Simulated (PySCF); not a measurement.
Structure problem from calculated spectra and properties.

Formula: C5H5F3O2S.

- Rotational structure: rotational constants A, B, C: 1.571, 0.832, 0.686 GHz [GFN2-xTB]
- 1H NMR: chemical shifts (computed TMS as zero) by class: 7.04 (1 H), 3.05 (2 H), 2.85 (2 H) ppm [GIAO PBE0/pcSseg-1]
- NMR, other nuclei: isotropic shieldings of nuclei other than C and H, by class: 89 (2 O), 244 (3 F), 172 (1 S) ppm [GIAO PBE0/pcSseg-1]
- 13C NMR: chemical shifts (computed TMS as zero) by class: 149.0 (1 C), 146.0 (1 C), 129.9 (1 C), 56.9 (1 C), 27.3 (1 C) ppm [GIAO PBE0/pcSseg-1]
- Dipole: 6.46 D [PBE0/pcSseg-1]

Electronic properties: PySCF, gas phase, density fitting. Levels stand in brackets. Isolated species at its GFN2-xTB geometry (one conformer only). Each NMR value is the plain mean over a class of atoms that symmetry, rotation or inversion makes alike.

Q: Propose a structure and show how it fits.

A: Numbering: `[O:1]=[S:2]1(=[O:3])[CH2:4][CH2:5][CH:6]=[C:7]1[C:8]([F:9])([F:10])[F:11]`. 5 carbons fall into 5 classes; from least to most shielded: fully substituted alkene carbon [C7] (149.0 ppm), alkene CH carbon [C6] (146.0 ppm), CF3 carbon [C8] (129.9 ppm), ring sp3 carbon bound to sulfur [C4] (56.9 ppm), allylic carbon [C5] (27.3 ppm). Hydrogen classes from least to most shielded: 1 H on an alkene CH carbon, C6 (7.04 ppm), 2 H on an sp3 carbon bound to sulfur, C4 (3.05 ppm), 2 H on an allylic carbon, C5 (2.85 ppm). The other shieldings belong to: 89 ppm, sulfonyl oxygen [O1/O3]; 244 ppm, fluorine of a CF3 group [F9/F10/F11]; 172 ppm, sulfonyl sulfur [S2]. The optimised geometry has point group C1 and is an asymmetric top. Structure: `O=S1(=O)CCC=C1C(F)(F)F`. Computed isomers that give other values at the same levels: `C=C(C(F)=C(F)F)S(C)(=O)=O` (13C chemical shifts (computed TMS as zero) by class: 169.1 (1 C), 153.8 (1 C), 135.3 (1 C), 133.7 (1 C), 49.3 (1 C) ppm); `C=C/C=C\S(=O)(=O)C(F)(F)F` (13C chemical shifts (computed TMS as zero) by class: 157.3 (1 C), 140.8 (1 C), 139.6 (1 C), 133.1 (1 C), 131.0 (1 C) ppm). The assignments are read from this structure; whether some other isomer fits the data as well wasn't checked.

Time and hardware: 3 timed runs behind this (PBE0/pcSseg-1 NMR shielding; inputs of 16 atoms) needed 31 to 48 s of wall time each, on one thread (processor not recorded).
